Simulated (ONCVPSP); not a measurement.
## curium: excitation energies, all-electron against ONCV

* Element: Cm
* Generator: ONCVPSP 4.0.1
* Type: optimised norm-conserving Vanderbilt (ONCV)
* Functional: PBEsol
* Relativity: scalar-relativistic
* Frozen core: [Rn] 5f7
* Valence charge: 3
* Reference configuration: 6d1 7s2
* Partial waves: 7s: rc 3.40 bohr, ncon 4, nbas 9, qcut 1.8 1/bohr, 2 projectors, debl 3 Ha; p scattering state at 0.07 Ha: rc 3.40 bohr, ncon 3, nbas 6, qcut 2.3 1/bohr, 2 projectors, debl 2.5 Ha; 6d: rc 2.75 bohr, ncon 4, nbas 7, qcut 4 1/bohr, 1 projector
* Local potential: polynomial inside 2.65 bohr (lpopt 5, dvloc0 -1 Ha)
* Core correction: none

In the p channel the program set the typed energies aside and used 0.050, 2.550 Ha.

Energies are relative to the spin-unpolarised reference configuration 6d1 7s2; without spin polarisation the order of configurations can differ from experiment.

| valence configuration | charge | ΔE all-electron (eV) | error AE − PS (meV) |
| --- | --- | --- | --- |
| 6d1 7s1 | +1 | 7.179 | -19 |
| 6d1 7s0 | +2 | 19.986 | -2.7 |

(1) What are ΔE and the potential's error for 6d1 7s1.5?

(2) What are ΔE and the potential's error for 6d1 7s1 7p1?

Note: no bound ghost flagged; GHOST(+) flagged for s at 27.6 eV, p at 45.2 eV.

## Answers

(1) ΔE = 2.919 eV all-electron; the error (AE − PS) is -5.0 meV.

(2) ΔE = 3.592 eV all-electron; the error (AE − PS) is -4.9 meV.

Cost: the ONCVPSP run behind this took 5.4 s of wall time on one thread (processor not recorded).
